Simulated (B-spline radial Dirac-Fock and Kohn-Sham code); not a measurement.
Form factor and incoherent scattering function of Ra²²⁺

System: the Ra²²⁺ ion in the configuration [Kr] 4d10 4f14 5s2 5p4.

Model: Dirac-Fock orbitals of the configuration average with a finite nucleus. Program: a B-spline atomic structure program. f₀ is the Fourier transform of the spherical electron density, S the Waller-Hartree incoherent function, and s = sin θ/λ.

| s (Å⁻¹) | f₀ | S |
| --- | --- | --- |
| 0 | 66.000 | 0.000 |
| 0.05 | 65.831 | 0.150 |
| 0.06 | 65.756 | 0.215 |
| 0.08 | 65.568 | 0.380 |
| 0.1 | 65.328 | 0.589 |
| 0.13 | 64.872 | 0.981 |
| 0.16 | 64.307 | 1.460 |
| 0.2 | 63.392 | 2.216 |
| 0.25 | 62.014 | 3.316 |
| 0.31 | 60.067 | 4.798 |
| 0.39 | 57.089 | 6.927 |
| 0.49 | 52.990 | 9.653 |
| 0.62 | 47.493 | 13.094 |
| 0.78 | 41.090 | 17.023 |
| 0.97 | 34.536 | 21.177 |
| 1.22 | 27.771 | 25.884 |
| 1.53 | 21.844 | 30.895 |
| 1.92 | 17.263 | 36.372 |
| 2.42 | 14.079 | 42.257 |
| 3.03 | 11.466 | 47.480 |
| 3.8 | 8.620 | 51.769 |
| 4.77 | 6.220 | 55.338 |
| 5.99 | 4.850 | 58.332 |

f₀ starts at the number of electrons, 66, and has fallen to half at s ≈ 1.03 Å⁻¹. The sum of ⟨r²⟩ over the electrons is 9.211 bohr².

Values without a named source are computed, but for edge energies of neutral atoms, which are taken from tables.
